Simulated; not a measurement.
A set of 12 reactions (ligand exchange), with CCSD(T)/CBS values in kJ/mol:

| reaction | ΔE |
| --- | --- |
| `[OH][Ti]([SH])([SH])[SH]` + HCl → `[SH][Ti]([SH])([SH])[Cl]` + H₂O | -29.2 |
| `CB([SiH3])BCl` + CH₃SH → `CSBCl` + `CB[SiH3]` | -91.2 |
| `FC[SiH2]F` + `N[SiH](O)O` → `O[SiH](O)N[SiH2]F` + `CF` | -101.4 |
| `[BH2][InH][F]` + `[SH][GeH3]` → `B[S][GeH3]` + `[F][InH2]` | -102.7 |
| `[F][Zn][CH2]BCl` + `OCC(F)(F)F` → `FC(F)(F)COBCl` + `[CH3][Zn][F]` | -94.2 |
| `NC#[C][AlH][NH2]` + HCl → `[NH2][AlH][Cl]` + `C#CN` | -92.5 |
| `C[SiH](F)[ZnH]` + `BO` → `BO[SiH](C)F` + `[ZnH2]` | -104.1 |
| `[SiH3][GeH2][GeH2][GeH3]` + H₂S → `[SiH3][GeH2][SH]` + `[GeH3][GeH3]` | 2.5 |
| `O[SiH2]I` + HCl → `Cl[SiH2]I` + H₂O | 0.0 |
| `CC[O][InH][Cl]` + `N=C=O` → `O=C=[N][InH][Cl]` + `CCO` | -31.0 |
| `C#CBN` + HBr → `NBBr` + `C#C` | -33.8 |
| `N[SiH2][SiH](O)F` + H₂S → `N[SiH2]S` + `O[SiH2]F` | -83.2 |

Calculated with an electronic-structure code (gas phase, PBE0-D4/def2-TZVP geometries, no zero-point term in ΔE). CCSD(T)/CBS adds triple-zeta CCSD(T) − MP2 to the extrapolated MP2 energy (def2 sets, frozen cores). This one scheme is used for every species. DFT in def2-TZVPP. B3LYP here is the variant with VWN-RPA as its local correlation; programs differ in this. def2 core potentials past Kr. For Br, Ge, I, In, Ti outer-core shells are correlated without core-valence functions, which leaves a few kJ/mol of doubt a bond. Scalar relativity is left out up to krypton. Each species was taken in one conformer, which may not be the lowest.

Problem. Give the mean, mean absolute and largest difference (level minus CCSD(T)/CBS, kJ/mol) for: B3LYP-D4, B2PLYP, PBE, r2SCAN, PBE0, B3LYP, HF/def2-TZVPP, MP2/def2-TZVPP, SCS-MP2/def2-TZVPP, HF/def2-QZVPP, MP2/def2-QZVPP, SCS-MP2/def2-QZVPP, MP2/CBS(def2), CCSD/CBS(def2). (An estimate is asked.)

Solution. The program gave:
```
             level  mean  mean absolute  largest
          B3LYP-D4   2.0            4.1      7.8
            B2PLYP  -0.7            3.1     -7.1
               PBE   6.0            7.9     25.5
            r2SCAN   1.0            4.0     -8.4
              PBE0   2.7            5.2     15.5
             B3LYP   2.0            5.1     -9.7
     HF/def2-TZVPP  -5.4           11.9    -26.5
    MP2/def2-TZVPP  -3.7            4.4    -10.1
SCS-MP2/def2-TZVPP  -2.6            4.0     -9.8
     HF/def2-QZVPP  -5.7           12.4    -25.9
    MP2/def2-QZVPP  -4.3            4.3    -14.0
SCS-MP2/def2-QZVPP  -3.3            3.8     -8.9
     MP2/CBS(def2)  -4.5            4.7    -16.2
    CCSD/CBS(def2)   0.1            2.4      7.0
```

The largest T1 diagnostic in the set is 0.028, for `[SH][Ti]([SH])([SH])[Cl]` (customary mark 0.02).

CCSD(T)/CBS is a level of theory with its own doubt, and the functionals carry their triple-zeta basis error, so these figures describe this set and don't rank the functionals.

Wall times of runs on species here (2 to 14 atoms): PBE0-D4/def2-TZVPP single point (44 runs), 0.2 to 14 s each on 2 to 4 threads, plus one NVIDIA H100 GPU for 4 of the runs; CCSD(T)/def2-QZVPP single point (13 runs), 0.95 s to 2.9 min each on 2 to 4 threads, plus one NVIDIA H100 GPU for 2 of the runs; PBE0-D4/def2-TZVP relaxation (44 runs), 0.6 s to 1.9 min each on 2 to 4 threads, plus one NVIDIA H100 GPU for 4 of the runs; PBE0-D4/def2-TZVP vibrational analysis (36 runs), 0.8 s to 3.8 min each on 2 to 4 threads, plus one NVIDIA H100 GPU for one of the runs. They ran on various AMD EPYC, Arm Neoverse and Intel Xeon processors (where recorded). Some hosts and some GPUs were shared, and the program was a development build.
